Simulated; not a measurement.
Br V, 31 electrons, occupied as [Ar] 3d10 4s2 4p1.

Calculated with a radial shooting solver on a logarithmic mesh with Libxc functionals: Dirac Kohn-Sham, LDA (Slater exchange, Perdew-Wang correlation), spin-unpolarised, spherical densities, finite nucleus; open shells are shared between the two j in proportion to 2j + 1; Fermi nuclear charge, rms radius 4.1629 fm.

Energy parts (eV):
part                       energy
total                  -70722.426
kinetic                 72499.917
electron-nucleus      -169243.293
Hartree                 28395.140
exchange-correlation    -2374.191

Orbitals (lengths in bohr, moments of r in powers of bohr; r(max) is where P^2 peaks):
\begin{tabular}{lrrrr}
orbital & occ. & eigenvalue (eV) & r(max) & <r^4> \\ \hline
1s1/2 & 2 & -13346.76 & 0.02795 & 0.00001567 \\
2s1/2 & 2 & -1784.446 & 0.1595 & 0.003115 \\
2p1/2 & 2 & -1614.012 & 0.1252 & 0.002139 \\
2p3/2 & 4 & -1566.583 & 0.1284 & 0.002313 \\
3s1/2 & 2 & -291.1866 & 0.4845 & 0.1951 \\
3p1/2 & 2 & -231.8454 & 0.4752 & 0.2232 \\
3p3/2 & 4 & -224.9779 & 0.4839 & 0.2400 \\
3d3/2 & 4 & -121.5144 & 0.4273 & 0.3759 \\
3d5/2 & 6 & -120.4158 & 0.4300 & 0.3857 \\
4s1/2 & 2 & -67.6964 & 1.346 & 9.651 \\
4p1/2 & 0.333333 & -53.2271 & 1.478 & 15.13 \\
4p3/2 & 0.666667 & -52.3882 & 1.501 & 15.95 \\
4d3/2 & 0 & -31.6479 & 1.940 & 48.45 \\
4d5/2 & 0 & -31.5520 & 1.947 & 49.04 \\
5s1/2 & 0 & -27.3527 & 3.060 & 179.0 \\
\end{tabular}

The highest occupied level is 4p3/2 at -52.388 eV. The density falls to 0.001 e/bohr^3 at r = 3.03 bohr. The electron density at the nucleus is 4.418e+04 e/bohr^3. Summed over all electrons, <r^2> = 15.77 bohr^2, which gives a Langevin (diamagnetic) susceptibility term of -12.5 x 10^-6 cm^3/mol.

Run time: the run behind this took 0.11 s (wall time) on one thread (processor not recorded).
